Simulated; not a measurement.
Molecular dynamics of ClGeH3O

The input (input.yaml):

```yaml
crystal:
  periodic: [false, false, false]
  atoms:
    - { symbol: Ge, position_ang: [0.007306, -0.062811, -0.064081] }
    - { symbol: Cl, position_ang: [-0.124876, 0.040483, 2.084123] }
    - { symbol: H, position_ang: [1.469771, 0.080115, -0.475171] }
    - { symbol: O, position_ang: [-0.817428, 1.33614, -0.755773] }
    - { symbol: H, position_ang: [-1.751005, 1.373526, -0.532616] }
    - { symbol: H, position_ang: [-0.677367, -1.374352, -0.470082] }
basis:
  gaussian: { orbitals: def2-TZVP }
hamiltonian:
  xc: pbe0
  dispersion: d4
md:
  timestep: 0.25
  n_steps: 150
  ensemble: nve
  temperature: 500.0
  initial_velocities: maxwell_boltzmann
  seed: 885893
```

Launched with:

```bash
$ dft run input.yaml --threads 4 --pin off --max-ram 5120MiB --backend cpu --events-out ev --progress --plain --runs-dir out
```

It starts from a relaxed structure.

Output, in part (one step line in 3, the closing report, with atoms numbered from 0):

```
md step     0: t =     0.00 fs  T =   500.0 K  F+E_penalty+E_count = -71126.48923026 eV  E_kin = 0.258520 eV  conserved = -71126.23071026 eV  (25 SCF iters)
md step     3: t =     0.75 fs  T =   477.8 K  F+E_penalty+E_count = -71126.47773814 eV  E_kin = 0.247052 eV  conserved = -71126.23068653 eV  (31 SCF iters)
md step     6: t =     1.50 fs  T =   419.2 K  F+E_penalty+E_count = -71126.44734339 eV  E_kin = 0.216744 eV  conserved = -71126.23059922 eV  (31 SCF iters)
md step     9: t =     2.25 fs  T =   348.1 K  F+E_penalty+E_count = -71126.41047834 eV  E_kin = 0.179982 eV  conserved = -71126.23049656 eV  (31 SCF iters)
md step    12: t =     3.00 fs  T =   292.4 K  F+E_penalty+E_count = -71126.38162958 eV  E_kin = 0.151198 eV  conserved = -71126.23043190 eV  (31 SCF iters)
md step    15: t =     3.75 fs  T =   270.1 K  F+E_penalty+E_count = -71126.37006453 eV  E_kin = 0.139632 eV  conserved = -71126.23043214 eV  (31 SCF iters)
md step    18: t =     4.50 fs  T =   281.7 K  F+E_penalty+E_count = -71126.37613841 eV  E_kin = 0.145651 eV  conserved = -71126.23048779 eV  (31 SCF iters)
md step    21: t =     5.25 fs  T =   313.1 K  F+E_penalty+E_count = -71126.39247115 eV  E_kin = 0.161908 eV  conserved = -71126.23056330 eV  (31 SCF iters)
md step    24: t =     6.00 fs  T =   344.1 K  F+E_penalty+E_count = -71126.40855143 eV  E_kin = 0.177928 eV  conserved = -71126.23062295 eV  (31 SCF iters)
md step    27: t =     6.75 fs  T =   357.5 K  F+E_penalty+E_count = -71126.41548843 eV  E_kin = 0.184837 eV  conserved = -71126.23065101 eV  (31 SCF iters)
md step    30: t =     7.50 fs  T =   343.8 K  F+E_penalty+E_count = -71126.40842637 eV  E_kin = 0.177779 eV  conserved = -71126.23064716 eV  (31 SCF iters)
md step    33: t =     8.25 fs  T =   302.5 K  F+E_penalty+E_count = -71126.38701449 eV  E_kin = 0.156402 eV  conserved = -71126.23061210 eV  (31 SCF iters)
md step    36: t =     9.00 fs  T =   241.7 K  F+E_penalty+E_count = -71126.35554140 eV  E_kin = 0.124994 eV  conserved = -71126.23054746 eV  (31 SCF iters)
md step    39: t =     9.75 fs  T =   178.1 K  F+E_penalty+E_count = -71126.32256598 eV  E_kin = 0.092094 eV  conserved = -71126.23047211 eV  (31 SCF iters)
md step    42: t =    10.50 fs  T =   131.0 K  F+E_penalty+E_count = -71126.29816216 eV  E_kin = 0.067739 eV  conserved = -71126.23042302 eV  (31 SCF iters)
md step    45: t =    11.25 fs  T =   113.3 K  F+E_penalty+E_count = -71126.28900331 eV  E_kin = 0.058581 eV  conserved = -71126.23042244 eV  (33 SCF iters)
md step    48: t =    12.00 fs  T =   125.7 K  F+E_penalty+E_count = -71126.29542085 eV  E_kin = 0.064966 eV  conserved = -71126.23045477 eV  (32 SCF iters)
md step    51: t =    12.75 fs  T =   160.2 K  F+E_penalty+E_count = -71126.31329610 eV  E_kin = 0.082806 eV  conserved = -71126.23049007 eV  (32 SCF iters)
md step    54: t =    13.50 fs  T =   207.6 K  F+E_penalty+E_count = -71126.33783239 eV  E_kin = 0.107312 eV  conserved = -71126.23052012 eV  (32 SCF iters)
md step    57: t =    14.25 fs  T =   259.7 K  F+E_penalty+E_count = -71126.36480830 eV  E_kin = 0.134251 eV  conserved = -71126.23055713 eV  (31 SCF iters)
md step    60: t =    15.00 fs  T =   306.7 K  F+E_penalty+E_count = -71126.38918120 eV  E_kin = 0.158572 eV  conserved = -71126.23060919 eV  (32 SCF iters)
md step    63: t =    15.75 fs  T =   335.6 K  F+E_penalty+E_count = -71126.40416180 eV  E_kin = 0.173500 eV  conserved = -71126.23066161 eV  (31 SCF iters)
md step    66: t =    16.50 fs  T =   333.9 K  F+E_penalty+E_count = -71126.40330569 eV  E_kin = 0.172629 eV  conserved = -71126.23067698 eV  (31 SCF iters)
md step    69: t =    17.25 fs  T =   299.5 K  F+E_penalty+E_count = -71126.38546371 eV  E_kin = 0.154843 eV  conserved = -71126.23062057 eV  (32 SCF iters)
md step    72: t =    18.00 fs  T =   248.7 K  F+E_penalty+E_count = -71126.35907133 eV  E_kin = 0.128568 eV  conserved = -71126.23050286 eV  (32 SCF iters)
md step    75: t =    18.75 fs  T =   212.5 K  F+E_penalty+E_count = -71126.34027615 eV  E_kin = 0.109878 eV  conserved = -71126.23039847 eV  (31 SCF iters)
md step    78: t =    19.50 fs  T =   217.8 K  F+E_penalty+E_count = -71126.34297755 eV  E_kin = 0.112585 eV  conserved = -71126.23039206 eV  (31 SCF iters)
md step    81: t =    20.25 fs  T =   266.0 K  F+E_penalty+E_count = -71126.36801109 eV  E_kin = 0.137521 eV  conserved = -71126.23048973 eV  (32 SCF iters)
md step    84: t =    21.00 fs  T =   332.2 K  F+E_penalty+E_count = -71126.40237865 eV  E_kin = 0.171766 eV  conserved = -71126.23061217 eV  (31 SCF iters)
md step    87: t =    21.75 fs  T =   384.3 K  F+E_penalty+E_count = -71126.42936221 eV  E_kin = 0.198683 eV  conserved = -71126.23067932 eV  (32 SCF iters)
md step    90: t =    22.50 fs  T =   403.1 K  F+E_penalty+E_count = -71126.43911743 eV  E_kin = 0.208444 eV  conserved = -71126.23067346 eV  (32 SCF iters)
md step    93: t =    23.25 fs  T =   388.5 K  F+E_penalty+E_count = -71126.43148329 eV  E_kin = 0.200857 eV  conserved = -71126.23062666 eV  (31 SCF iters)
md step    96: t =    24.00 fs  T =   351.1 K  F+E_penalty+E_count = -71126.41208749 eV  E_kin = 0.181510 eV  conserved = -71126.23057719 eV  (31 SCF iters)
md step    99: t =    24.75 fs  T =   303.2 K  F+E_penalty+E_count = -71126.38730966 eV  E_kin = 0.156769 eV  conserved = -71126.23054110 eV  (32 SCF iters)
md step   102: t =    25.50 fs  T =   254.4 K  F+E_penalty+E_count = -71126.36204654 eV  E_kin = 0.131537 eV  conserved = -71126.23050993 eV  (32 SCF iters)
md step   105: t =    26.25 fs  T =   213.2 K  F+E_penalty+E_count = -71126.34067981 eV  E_kin = 0.110209 eV  conserved = -71126.23047053 eV  (27 SCF iters)
md step   108: t =    27.00 fs  T =   189.8 K  F+E_penalty+E_count = -71126.32857669 eV  E_kin = 0.098144 eV  conserved = -71126.23043242 eV  (31 SCF iters)
md step   111: t =    27.75 fs  T =   193.8 K  F+E_penalty+E_count = -71126.33065363 eV  E_kin = 0.100224 eV  conserved = -71126.23042924 eV  (31 SCF iters)
md step   114: t =    28.50 fs  T =   225.5 K  F+E_penalty+E_count = -71126.34707837 eV  E_kin = 0.116599 eV  conserved = -71126.23047951 eV  (32 SCF iters)
md step   117: t =    29.25 fs  T =   271.7 K  F+E_penalty+E_count = -71126.37103815 eV  E_kin = 0.140479 eV  conserved = -71126.23055868 eV  (31 SCF iters)
md step   120: t =    30.00 fs  T =   312.0 K  F+E_penalty+E_count = -71126.39195277 eV  E_kin = 0.161327 eV  conserved = -71126.23062554 eV  (31 SCF iters)
md step   123: t =    30.75 fs  T =   329.4 K  F+E_penalty+E_count = -71126.40096986 eV  E_kin = 0.170312 eV  conserved = -71126.23065799 eV  (27 SCF iters)
md step   126: t =    31.50 fs  T =   316.3 K  F+E_penalty+E_count = -71126.39418051 eV  E_kin = 0.163528 eV  conserved = -71126.23065233 eV  (32 SCF iters)
md step   129: t =    32.25 fs  T =   275.8 K  F+E_penalty+E_count = -71126.37323186 eV  E_kin = 0.142623 eV  conserved = -71126.23060865 eV  (32 SCF iters)
md step   132: t =    33.00 fs  T =   221.4 K  F+E_penalty+E_count = -71126.34503053 eV  E_kin = 0.114497 eV  conserved = -71126.23053376 eV  (32 SCF iters)
md step   135: t =    33.75 fs  T =   173.9 K  F+E_penalty+E_count = -71126.32035820 eV  E_kin = 0.089903 eV  conserved = -71126.23045490 eV  (31 SCF iters)
md step   138: t =    34.50 fs  T =   154.1 K  F+E_penalty+E_count = -71126.31006853 eV  E_kin = 0.079656 eV  conserved = -71126.23041286 eV  (31 SCF iters)
md step   141: t =    35.25 fs  T =   172.8 K  F+E_penalty+E_count = -71126.31975594 eV  E_kin = 0.089322 eV  conserved = -71126.23043430 eV  (26 SCF iters)
md step   144: t =    36.00 fs  T =   223.9 K  F+E_penalty+E_count = -71126.34628228 eV  E_kin = 0.115769 eV  conserved = -71126.23051301 eV  (31 SCF iters)
md step   147: t =    36.75 fs  T =   286.2 K  F+E_penalty+E_count = -71126.37856808 eV  E_kin = 0.147955 eV  conserved = -71126.23061304 eV  (32 SCF iters)
md step   150: t =    37.50 fs  T =   332.3 K  F+E_penalty+E_count = -71126.40248448 eV  E_kin = 0.171801 eV  conserved = -71126.23068340 eV  (27 SCF iters)
Total energy: -71126.40251080 eV, -2613.8470810646 hartree
Atom 0 at     0.022039    -0.074046    -0.067130 Å, force    -0.034154     1.303306    -0.301719 eV/Å
Atom 1 at    -0.144484     0.049038     2.079414 Å, force     0.088277    -0.000705    -0.099893 eV/Å
Atom 2 at     1.460470     0.204042    -0.542150 Å, force     0.001938    -0.262253     0.242639 eV/Å
Atom 3 at    -0.887439     1.324758    -0.754625 Å, force     0.258994    -1.019683     0.023214 eV/Å
Atom 4 at    -1.114483     1.967235    -0.087945 Å, force    -0.103635     0.217356     0.299922 eV/Å
Atom 5 at    -0.565326    -1.402687    -0.480653 Å, force    -0.211420    -0.238021    -0.164163 eV/Å
Dipole moment:     0.093463    -0.084472    -0.059860 e Å
```

All steps were run. The conserved energy stayed within 0.055 meV per atom of its start (net change 0.0045 meV per atom), so the integration is sound. A run of 0.037 ps of so small a system gives no equilibrium averages.

The same pairs are bonded in the first frame and the last. Pairs count as bonded within 1.25 times the sum of covalent radii (0.12 Å more for H–H).

Last frame:

```xyz
6
Properties=species:S:1:pos:R:3
Ge 0.022 -0.074 -0.067
Cl -0.144 0.049 2.079
H 1.460 0.204 -0.542
O -0.887 1.325 -0.755
H -1.115 1.967 -0.088
H -0.565 -1.403 -0.481
```

Run time: 2.9 min on 4 threads of AMD EPYC 7B13 (Zen 3), with other jobs on the host, peak memory 0.32 GiB.
